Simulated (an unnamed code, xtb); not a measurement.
One start relaxed at several levels (xtb for GFN2-xTB, else the unnamed code in def2-TZVP with def2 ECPs; correlated levels with the program's default frozen cores; the unnamed code runs restricted): TeO(OH)2, start shape: trigonal planar.

```xyz
6

Te     0.0667     0.5239    -0.1027
O     -0.0325     1.9065    -1.3718
O     -1.5955     0.0673     1.0761
H     -2.1934    -0.5982     0.7013
O      1.8392    -0.5558     0.1287
H      1.9154    -1.3437    -0.4320
```
Charge 0, spin multiplicity 1.

MP2 started from a stationary point reached with PBE-D3(BJ)/def2-TZVP with def2 ECPs. Bonds are judged by distance (1.2 times the sum of covalent radii, 1.32 for bridging hydrogen, 1.5 where pieces are held stiffly; atoms across a flat four-ring of two O, N, S or halogen bridges, and doubly bridged s-block atoms, are not joined).

```tsv
level	first stationary point	lowering from it (kcal/mol)	final structure	point group	O–Te bonds (Å)	O–H bonds (Å)	lowest mode (cm⁻¹)	rough cost (core-s, shared machine)
GFN2-xTB	minimum	0.0	same bonds, pyramidal, angles summing to 291°	Cs	1.768 to 1.930	0.962	176	-
PBE-D3(BJ)	minimum	0.0	same bonds, pyramidal, angles summing to 301°	Cs	1.804 to 1.969	0.980	158	40
MP2	minimum	0.0	…	Cs	…	…	…	200 (from a pre-relaxed start)
```

Task: Estimate the withheld MP2 entries.

Result: 
- MP2, final structure: same bonds, pyramidal, angles summing to 300°
- MP2, O–Te bonds (Å): 1.782 to 1.926
- MP2, O–H bonds (Å): 0.974
- MP2, lowest mode (cm⁻¹): 168
